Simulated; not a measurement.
Cl$_{4}$F$_{2}$In$_{2}$, singlet, at a GFN2-xTB geometry (such geometries of metal compounds can be far from the true shape) (all electrons, no relativity). Base run: CAM-B3LYP/STO-3G.

Input for the program:
Input:
```yaml
crystal:
  periodic: [false, false, false]
  atoms:
    - {symbol: In, position_ang: [1.75831238, -0.00995828, -0.01156671]}
    - {symbol: In, position_ang: [-1.75831238, 0.00995828, 0.01156671]}
    - {symbol: F, position_ang: [0.00783314, 1.39007443, -0.00602062]}
    - {symbol: Cl, position_ang: [2.46167576, -0.00458415, 2.14435383]}
    - {symbol: Cl, position_ang: [2.43314645, -0.02313790, -2.17655345]}
    - {symbol: F, position_ang: [-0.00783314, -1.39007443, 0.00602062]}
    - {symbol: Cl, position_ang: [-2.43314645, 0.02313790, 2.17655345]}
    - {symbol: Cl, position_ang: [-2.46167576, 0.00458415, -2.14435383]}
basis:
  gaussian:
    orbitals: STO-3G
hamiltonian:
  xc: cam_b3lyp
```

Variants of this job, named by their change:

```
change              basis functions        E (Eh)
------------------  ---------------  ------------
base                            100  -13387.94996
basis = def2-SVP                152   -2420.27673
basis = def2-SV(P)              152   -2420.27673
```

Totals compare only among sets that treat the same electrons; sets with core potentials leave the core out.
